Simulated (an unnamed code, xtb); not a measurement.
## Ligand exchange: SiH3I + CH2F2O → SiH3(OH) + CHF2I

Species: SiH3I `[SiH3]I`, singlet; CH2F2O `OC(F)F`, singlet; SiH3(OH) (silanol), singlet; CHF2I (difluoroiodomethane) `FC(F)I`, singlet. The partners trade I for OH: Si–I and C–OH bonds give way to Si–OH and C–I.

Shapes, held fixed at every level: PBE0-D4/def2-TZVP. Flexible molecules stand in one conformer, not always the lowest. Programs: unnamed code, xtb 6.7.1. The zero-point and thermal change to 298 K, harmonic and unscaled (PBE0-D4/def2-TZVP), is -4.0 kJ/mol.

```
               level                    kind  ΔH(298 K) (kJ/mol)  less CCSD(T)/def2-TZVPP
            GFN2-xTB          semi-empirical               +55.6                    +15.3
         HF/def2-SVP            Hartree–Fock               +96.9                    +56.6
       HF/def2-TZVPP            Hartree–Fock               +58.3                    +18.0
r2SCAN-D4/def2-TZVPP                meta-GGA               +40.1                     -0.2
 B3LYP-D4/def2-TZVPP           global hybrid               +33.5                     -6.8
  wB97M-V/def2-TZVPP  range-separated hybrid               +43.0                     +2.7
  wB97X-V/def2-TZVPP  range-separated hybrid               +45.7                     +5.4
      MP2/def2-TZVPP     perturbation theory               +39.3                     -1.0
  CCSD(T)/def2-TZVPP   coupled cluster or CI               +40.3                      0.0
```

The highest level, CCSD(T)/def2-TZVPP, gives ΔH(298 K) = +40.3 kJ/mol; the levels span +33.5 to +96.9. The column of differences is taken from that level and isn't an error. No measured value is set beside it here. For atoms past krypton def2 sets carry core potentials with scalar relativity. Correlated rows may include outer-core shells of I, which these sets cover unevenly.

Timing: runs on various Arm Neoverse and Intel Xeon processors (where recorded). Of these: PBE0-D4/def2-TZVP vibrational analysis in the unnamed code (4 runs, 5 to 6 atoms), 22 to 48 s each on 2 threads. The times give a sense of scale. Some hosts were shared, and the unnamed code was a development build.
